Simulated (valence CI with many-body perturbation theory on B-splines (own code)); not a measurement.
## Ladder of approximations for Cf76+

Calculated by configuration interaction combined with many-body perturbation theory (CI+MBPT): four valence electrons over a frozen Dirac-Fock core [Ar], radial functions for each j: 9 s, 9 p, 10 d, 8 f, 5 g, 3 h, 1 i, with the one-electron correlation potential Σ1 (screened to all orders), the two-electron term Σ2, the three-electron term Σ3, Breit, model QED; selected single and double excitations, second order for the rest (own B-spline code, finite nucleus).

The last digits are not significant, and no measured levels were compared; by estimate large intervals hold to a few tenths of a per cent, small ones and those within an open d or f shell to about a per cent. Only levels of the ground parity were solved; by the run's estimate the other parity begins above the list, which can be wrong where configurations are misplaced.

Each rung adds one term. CI alone is the Dirac-Coulomb CI over the frozen core; QED comes last and gives the full result, which names the levels. Energies are above (3d3/2^4) J=0 on the same rung, in eV.

Levels are named by their leading jj configuration (3d3/2^4 stands for four electrons in 3d with j = 3/2), which in mixed levels can hold well under half, so a name can repeat and another be missing.

| Level | CI alone | + Σ1 | + Σ2 | + Σ3 | + Breit | Full |
| --- | --- | --- | --- | --- | --- | --- |
| (3d3/2^3 3d5/2) J=1 | 262.71 | 263.35 | 264.27 | 264.43 | 259.21 | 259.85 |
| (3d3/2^3 3d5/2) J=4 | 281.92 | 282.56 | 283.49 | 283.48 | 273.83 | 274.47 |
| (3d3/2^3 3d5/2) J=2 | 287.74 | 288.39 | 288.90 | 289.09 | 281.97 | 282.62 |
| (3d3/2^3 3d5/2) J=3 | 292.09 | 292.74 | 293.32 | 293.39 | 285.99 | 286.64 |

Question: How does the ionisation energy move along the ladder, and which term matters most?

Answer: CI alone 10139, + Σ1 10142, + Σ2 10151, + Σ3 10152, + Breit 10137, + QED 10138 eV. The largest step is Breit, -14 eV. NIST lists 10140 ± 110 eV (theoretical).

The run behind this took 34 s on one thread of Intel Xeon 6975P-C (Granite Rapids). The host was shared with other jobs, which can slow a run.
